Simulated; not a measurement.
A search over several starts for the lowest SCF solution of the cluster Nb2C2 at the given spin, in a small basis.

```yaml
crystal:
  periodic: [false, false, false]
  atoms:
    - {symbol: Nb, position_ang: [-1.202303, -0.168303, -0.404894]}
    - {symbol: Nb, position_ang: [1.206584, -0.274704, 0.327796]}
    - {symbol: C, position_ang: [0.397724, 0.448909, -1.242940]}
    - {symbol: C, position_ang: [-0.401995, -0.005902, 1.320037]}
basis:
  gaussian: {orbitals: def2-SVP}
magnetization: {spin_polarized: true, initial_magnetization: 0}
hamiltonian: {xc: pbe0, dispersion: d4}
output: {orbitals: {seedname: orbitals}}
```

```sh
$ dft run in.yaml --threads 4 --pin off --events-out ev --progress --plain --max-ram 3916MiB
```

Output, abridged:

```
Functional definition: PBE0
960 factors; their error is unknown
mean field evaluation 1: about -5141.5138 eV, gradient 6.9e1 eV
mean field evaluation 2: about -5017.8048 eV, gradient 1.5e2 eV
mean field evaluation 4: about -5161.5158 eV, gradient 2.3e1 eV
mean field evaluation 8: about -5164.0084 eV, gradient 4.6e-1 eV
mean field evaluation 16: about -5164.0580 eV, gradient 2.1e-3 eV
mean field evaluation 32: about -5164.1968 eV, gradient 4.0e-4 eV
mean field evaluation 64: about -5164.1243 eV, gradient 8.5e-1 eV
mean field evaluation 96: about -5164.0480 eV, gradient 4.8e-1 eV
mean field evaluation 128: about -5164.1968 eV, gradient 9.4e-5 eV
mean field evaluation 160: about -5144.6751 eV, gradient 6.3e1 eV
mean field -5164.19679286 eV, -189.7807317191 hartree, gradient 2.1e-5 eV, S^2 0.595994; 9 other end points of the search recorded, 0 dependent functions left out
reference -5164.19682480 eV, -189.7807328932 hartree; 19, 19 occupied and 71, 71 virtual orbitals, 960 factors
Total energy: -5164.33897567 eV, -189.7859568412 hartree
```

It took 11 s on 4 threads of Arm Neoverse V1 on a shared host.

Other converged states that the search met: 0.14 eV higher (⟨S²⟩ = 0.00).

In the def2 sets Nb takes a core potential; there is no spin–orbit coupling. The unrestricted singlet has broken spin symmetry (⟨S²⟩ up to 0.60). The structure comes from a short search, and lower isomers may exist.
